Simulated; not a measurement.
Someone proposes this structure and relaxes it. GeCl4 (intended: SMILES [Cl][Ge]([Cl])([Cl])[Cl]), every atom displaced at random, sigma 0.20 A.

```xyz
5

Cl    -1.0555    -1.6155    -1.1532
Ge     0.1077     0.2611    -0.0247
Cl     2.2981    -0.0868     0.0968
Cl    -0.3808     1.6092    -1.1396
Cl    -0.9695    -0.1679     2.2206
```
Charge 0, spin multiplicity 1.

Calculation: PBE0/def2-TZVP, restricted.

After 6 energy evaluations the energy has fallen by 71.3 kcal/mol and the intended bonds are there. The end point (Td): minimum.

Final geometry:
Distances (Å): Cl1–Ge2 2.117, Ge2–Cl3 2.117, Ge2–Cl4 2.117, Ge2–Cl5 2.117; angles (°): Cl1–Ge2–Cl3 109.5, Cl1–Ge2–Cl4 109.5, Cl1–Ge2–Cl5 109.5, Cl3–Ge2–Cl4 109.5, Cl3–Ge2–Cl5 109.5, Cl4–Ge2–Cl5 109.5.

Bonds are judged by distance (1.2 times the sum of covalent radii, 1.32 for bridging hydrogen, 1.5 where pieces are held stiffly; atoms across a flat four-ring of two O, N, S or halogen bridges, and doubly bridged s-block atoms, are not joined).
